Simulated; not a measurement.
Values are calculated unless marked as measured or tabulated.
Question: All-electron atom: Ac+ in [Rn] 7s1.5 7p0.5 (fractional occupations, a model configuration). Code: a radial shooting solver on a logarithmic mesh with Libxc functionals. Model: Dirac Kohn-Sham, BLYP, spin-unpolarised, spherical densities, point nucleus; open shells fill j = l - 1/2 first. Some entries of the table are withheld. Estimate them.

orbital,occ.,eigenvalue (hartree),<r> (bohr)
1s1/2,2,-3928.778,0.01431
2s1/2,2,-724.7047,0.05940
2p1/2,2,-697.9241,0.04832
2p3/2,4,-578.4058,0.05814
3s1/2,2,-180.8634,0.1546
3p1/2,2,(1),0.1455
3p3/2,4,(2),0.1632
3d3/2,4,-122.0679,(3)
3d5/2,6,-116.4406,(4)
4s1/2,2,-45.11865,0.3374
4p1/2,2,-39.72046,0.3365
4p3/2,4,-32.72849,0.3724
4d3/2,4,-24.07898,0.3710
4d5/2,6,-22.78374,0.3820
4f5/2,6,-11.44811,0.3761
4f7/2,8,-11.12193,0.3817
5s1/2,2,-9.88070,0.7145
5p1/2,2,-7.85078,0.7478
5p3/2,4,-6.28027,0.8281
5d3/2,4,-3.32998,0.9451
5d5/2,6,-3.10301,0.9748
6s1/2,2,-1.75060,1.597
6p1/2,2,-1.18531,1.797
6p3/2,4,-0.93333,2.026
7s1/2,1.5,-0.34504,3.922
7p1/2,0.5,(5),4.742
7p3/2,0,(6),5.270

Answer: 
(1) 3p1/2 eigenvalue (hartree): -168.7376
(2) 3p3/2 eigenvalue (hartree): -141.4461
(3) 3d3/2 <r> (bohr): 0.1410
(4) 3d5/2 <r> (bohr): 0.1463
(5) 7p1/2 eigenvalue (hartree): -0.23102
(6) 7p3/2 eigenvalue (hartree): -0.19877

Time and hardware: the run behind this took 0.2 s on one thread of Arm Neoverse V2. The host was shared with other jobs, which can slow a run.
